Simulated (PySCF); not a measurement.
How methods differ on the ionisation energy of Cm⁵⁵⁺

Cm⁵⁵⁺ [Kr] 4d5 [4d3/2^4 4d5/2^1, M_J = 5/2] → Cm⁵⁶⁺ [Kr] 4d4 [4d3/2^4, M_J = 0], as a difference of total energies. Calculation: PySCF 2.14, in an uncontracted even-tempered set (16 s from 8.9 bohr⁻², ratio 2.8; 14 p from 12 bohr⁻², ratio 2.8; 9 d from 12 bohr⁻², ratio 2.8; 3 f from 45 bohr⁻², ratio 3); the two-component X2C-1e Hamiltonian. Correlated levels: [Ar] 3d10 frozen; the 90 highest virtual spinors dropped. "Screened" scales the spin-orbit matrix elements by Boettger's factors to mimic the two-electron term; Breit and QED terms are absent.

```tsv
method	ionisation energy (eV)
GHF (spin-free)	3404.9
GMP2 (spin-free)	3404.7
GHF (screened spin-orbit)	3359.9
GMP2 (screened spin-orbit)	3359.6
```

Breit and QED terms and the two-electron picture change are absent.

The spin-free rows relax to the high-spin LS determinant and lack the spin-orbit shift.

The labels give the starting determinants; with spin-orbit coupling the two ends relaxed to ⟨J²⟩ = 8.75, ⟨L²⟩ = 7.26, ⟨S²⟩ = 2.79 and ⟨J²⟩ = 0.00, ⟨L²⟩ = 2.67, ⟨S²⟩ = 2.67.

For comparison: 3360 ± 5 eV (theoretical estimate listed by NIST; NIST Atomic Spectra Database, ionization energies).
